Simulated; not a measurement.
`[NH2][Zn][Br]` + H₂S → `[NH2][Zn][SH]` + HBr at 400 K and 1 bar (ligand exchange at a Zn–Br bond).

Isolated molecules relaxed with PBE0-D4/def2-TZVP; ΔE leaves out vibrations. CCSD(T)/CBS adds triple-zeta CCSD(T) − MP2 to the extrapolated MP2 energy (def2 sets, frozen cores). This one scheme is used for every species. For Br outer-core shells are correlated without core-valence functions, which leaves a few kJ/mol of doubt a bond. Scalar relativity is left out up to krypton. Each species was taken in one conformer, which may not be the lowest.

```json
{"species": "`[NH2][Zn][Br]`", "CCSD(T)/CBS energy (Eh)": "-4407.67573", "H − E (kJ/mol)": "90.3", "S (J/(mol·K))": "329.2"}
{"species": "H₂S", "CCSD(T)/CBS energy (Eh)": "-398.97279", "H − E (kJ/mol)": "53.4", "S (J/(mol·K))": "215.9"}
{"species": "`[NH2][Zn][SH]`", "CCSD(T)/CBS energy (Eh)": "-2232.70843", "H − E (kJ/mol)": "114.8", "S (J/(mol·K))": "337.1"}
{"species": "HBr", "CCSD(T)/CBS energy (Eh)": "-2573.91920", "H − E (kJ/mol)": "27.6", "S (J/(mol·K))": "207.2"}
```

H − E and S are ideal-gas, rigid-rotor, harmonic terms from PBE0-D4/def2-TZVP, for one conformer and one mirror image of each species. 1 Eh = 2625.50 kJ/mol, R = 8.31446 J/(mol·K).

Task: By hand: ΔE, ΔH, ΔS and ΔG.

Result: ΔE = (-2232.70843) + (-2573.91920) − (-4407.67573) − (-398.97279) = 0.02089 Eh = 54.8 kJ/mol. Δ(H − E) = 114.8 + 27.6 − 90.3 − 53.4 = -1.3, so ΔH = 53.5 kJ/mol. ΔS = 337.1 + 207.2 − 329.2 − 215.9 = -0.8 J/(mol·K). ΔG = 53.5 − 400 × (-0.8)/1000 = 53.8 kJ/mol.

Task: By hand: the equilibrium constant, and the temperature at which ΔG would vanish if ΔH and ΔS stayed fixed.

Result: log₁₀ K = −ΔG/(RT ln 10) = -7.0. ΔH and −TΔS have one sign here, so there is no such temperature. One of them is within its doubt of zero, so this could turn.

The number of gas molecules stays the same, so ΔS is small and ΔH decides. A doubt of 5 kJ/mol in ΔE shifts log₁₀ K by 0.7 here. Other conformers and mirror images would add mixing entropy, several J/(mol·K) or more a flexible species. These are equilibria of isolated gas molecules and say nothing of rates. Largest T1 diagnostic: 0.015 (customary marks: 0.02 for closed shells, 0.045 for open ones).

Wall times of runs on species here (2 to 6 atoms): PBE0-D4/def2-TZVP relaxation (4 runs), 0.6 to 26 s each; PBE0-D4/def2-TZVP vibrational analysis (4 runs), 2.9 to 88 s each. They ran on 2 to 4 threads of AMD EPYC 7R13 or Arm Neoverse V2 (where recorded). Some hosts were shared, and the program was a development build.
